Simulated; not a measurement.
Saddle point of C2H7BClN, singlet (C₂H₇BClN ([CH3][N]([CH3])[BH][Cl]) → C₂H₅BClN ([CH3][N]1[CH2][B]1[Cl]) + H₂; bonds formed: B1–C5, H2–H6; bonds broken: B1–H2, C5–H6), PBE0-D4/def2-TZVP structure:

```xyz
12
angstrom
B -0.3586 0.3176 -1.0617
H -0.8271 -0.9169 -1.1137
N -0.0998 0.6136 0.3403
C -0.4418 -0.2087 1.4717
C 1.0955 0.3677 -0.3848
H 0.0269 -0.8807 -1.4582
Cl -1.1505 1.2832 -2.3347
H 0.0753 0.1503 2.3653
H -1.5165 -0.1514 1.6525
H -0.1677 -1.2667 1.3307
H 1.6632 -0.5381 -0.1577
H 1.7010 1.2301 -0.6499
```

Energies are electronic, without zero-point energy. Barriers and step energies count from the start structure reached by relaxing down the imaginary mode; all methods use the PBE0-D4 structures, on which another method's saddle can fall below an end. Program: an electronic-structure code. Basis: def2-TZVPP, with def2-QZVPP for the basis limit. Cores are frozen in the correlated methods. B3LYP uses VWN-RPA correlation. Extrapolation: Hartree–Fock as exp(−7.88 √X), correlation as X^−2.97.

| method | barrier (eV) | step energy (eV) |
| --- | --- | --- |
| SPW92 | 2.764 | 2.523 |
| PBE-D4 | 2.921 | 2.290 |
| BLYP-D4 | 3.216 | 2.305 |
| r2SCAN-D4 | 3.095 | 2.410 |
| B97M-V | 3.142 | 2.376 |
| PBE0-D4 | ? | 2.431 |
| B3LYP-D4 | 3.348 | 2.423 |
| r2SCAN0-D4 | 3.222 | 2.495 |
| BHLYP-D4 | 3.605 | 2.596 |
| CAM-B3LYP-D4 | 3.412 | 2.505 |
| wB97X-V | 3.323 | 2.473 |
| wB97M-V | 3.292 | 2.444 |
| B2PLYP | ? | 2.437 |
| PBE-QIDH | ? | 2.517 |
| RPA on PBE | 3.397 | 2.453 |
| HF | 4.100 | 2.644 |
| MP2 | 3.269 | 2.437 |
| CCSD | 3.506 | 2.533 |
| CCSD(T) | 3.395 | 2.492 |

Q: Fill in the withheld barriers. (To be estimated.)

A: Computed: PBE0-D4 3.111; PBE-QIDH 3.268; B2PLYP 3.376 eV. Each is the energy of the saddle less that of the start structure, by the same method.

For comparison, the barrier by CCSD(T) at an estimated basis limit (MP2 extrapolated from triple and quadruple zeta, plus CCSD(T) − MP2 in triple zeta) is 3.368 eV.

No T1 diagnostic of these runs exceeds 0.012.

Labels in which every atom is bracketed show which atoms are joined, not bond orders.

For scale, one of the runs: CCSD(T)/def2-TZVPP, 264 basis functions, launched by `dft run in.yaml --threads 8 --pin off --events-out ev --progress --plain --max-ram 19148MiB`. Time: 54 s of wall clock on 8 CPU threads of an Intel Xeon Platinum 8488C; the host was shared. Peak host memory: 6.6 GiB.
